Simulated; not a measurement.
```yaml
crystal:
  periodic: [false, false, false]
  atoms:
    - {symbol: C, position_ang: [-1.935696, 0.596974, -0.024268]}
    - {symbol: Ga, position_ang: [-0.031226, 0.434500, 0.117619]}
    - {symbol: C, position_ang: [1.056539, -0.152111, 1.735583]}
    - {symbol: N, position_ang: [0.358262, -1.266638, -1.322242]}
    - {symbol: O, position_ang: [0.940815, 1.500521, -1.084072]}
    - {symbol: H, position_ang: [-2.260200, 1.411958, 0.550770]}
    - {symbol: H, position_ang: [-2.299506, 0.809420, -1.050917]}
    - {symbol: H, position_ang: [-2.439066, -0.313990, 0.306263]}
    - {symbol: H, position_ang: [2.036046, -0.400552, 1.477932]}
    - {symbol: H, position_ang: [1.027180, 0.614947, 2.411655]}
    - {symbol: H, position_ang: [0.561079, -1.046252, 2.204883]}
    - {symbol: H, position_ang: [0.985260, -1.926009, -1.033193]}
    - {symbol: H, position_ang: [0.876819, -0.663178, -2.014433]}
    - {symbol: H, position_ang: [-0.428600, -1.644026, -1.755259]}
    - {symbol: H, position_ang: [1.716106, 1.922458, -0.626627]}
basis:
  gaussian: {orbitals: def2-TZVPPP, fitting: {mean_field: cc-pVTZ-jkfit}}
hamiltonian: {xc: {name: rPW86-PBE}, dispersion: d4}
output: {forces: true}
```

```sh
$ dft run in.yaml --threads 4 --pin off --events-out ev --progress --plain --max-ram 11315MiB
```

Output, abridged:

```
Error: <dir> can't be read: No such file or directory (os error 2)
```
